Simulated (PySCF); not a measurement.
Compound: C6H9N.
InChI=1S/C6H9N/c7-6-4-2-1-3-5-6/h1-4,6H,5,7H2/t6-/m0/s1

All values: B3LYP/def2-SVPD (PySCF, non-relativistic), on one gas-phase PBE0-D3(BJ)/def2-SVP geometry that isn't relaxed in the solvent. The solvent is an IEF-PCM continuum (cavity from Bondi-type radii × 1.2), and excitations are vertical TDDFT with non-equilibrium linear response and a frozen core. Only the electrostatic response of the medium enters.

Gas-phase singlets (H = HOMO, L = LUMO):

```json
{"state": "S1", "E (eV)": "4.345", "λ (nm)": "285", "f": "0.049", "leading configurations": "H→L 86%, H-1→L 12%"}
{"state": "S2", "E (eV)": "5.038", "λ (nm)": "246", "f": "0.069", "leading configurations": "H-1→L 87%, H→L 12%"}
{"state": "S3", "E (eV)": "5.636", "λ (nm)": "220", "f": "0.027", "leading configurations": "H→L+1 94%"}
{"state": "S4", "E (eV)": "6.003", "λ (nm)": "207", "f": "0.017", "leading configurations": "H→L+2 89%"}
{"state": "S5", "E (eV)": "6.355", "λ (nm)": "195", "f": "0.016", "leading configurations": "H-1→L+1 74%, H→L+3 8%"}
```

Question: What are the lowest 5 singlets in chloroform (ε = 4.711)?

Answer: 
```tsv
state	E (eV)	λ (nm)	f	leading configurations	change by rank (eV)
S1	4.313	287	0.078	H→L 91%	-0.032
S2	5.044	246	0.080	H-1→L 91%	+0.006
S3	5.714	217	0.026	H→L+1 95%	+0.078
S4	6.106	203	0.025	H→L+2 88%	+0.103
S5	6.465	192	0.034	H→L+3 83%, H-1→L+1 9%	+0.110
```

Question: What are the lowest 5 singlets in water (ε = 78.36)?

Answer: 
```json
{"state": "S1", "E (eV)": "4.329", "λ (nm)": "286", "f": "0.074", "leading configurations": "H→L 91%, H-1→L 8%", "change by rank (eV)": "-0.016"}
{"state": "S2", "E (eV)": "5.072", "λ (nm)": "244", "f": "0.076", "leading configurations": "H-1→L 91%", "change by rank (eV)": "+0.034"}
{"state": "S3", "E (eV)": "5.757", "λ (nm)": "215", "f": "0.020", "leading configurations": "H→L+1 96%", "change by rank (eV)": "+0.121"}
{"state": "S4", "E (eV)": "6.164", "λ (nm)": "201", "f": "0.023", "leading configurations": "H→L+2 87%", "change by rank (eV)": "+0.161"}
{"state": "S5", "E (eV)": "6.492", "λ (nm)": "191", "f": "0.029", "leading configurations": "H→L+3 89%", "change by rank (eV)": "+0.137"}
```

Question: How do the frontier levels move from gas to water?

Answer: 
```csv
orbital,gas (eV),solvent (eV),change (eV)
LUMO+2,0.88,1.07,+0.19
LUMO+1,0.46,0.67,+0.21
LUMO,-1.13,-1.09,+0.04
HOMO,-6.01,-5.98,+0.03
HOMO-1,-6.92,-6.96,-0.04
HOMO-2,-8.62,-8.61,+0.01
HOMO-3,-9.02,-8.91,+0.11
```

The HOMO–LUMO gap goes from 4.88 to 4.90 eV. Rows go by rank; for LUMO+1 the atom shares or the degeneracy differ between the runs, so the row needn't follow one orbital.

The run took about 60 s of CPU time (one thread, shared machine). This is the whole response run at B3LYP/def2-SVPD in water, SCF included.

Shape of the structure used: `[NH2:1][C@H:2]1[CH:3]=[CH:4][CH:5]=[CH:6][CH2:7]1`: H–N1–C2–C3 176°, H–N1–C2–C3 -67°.
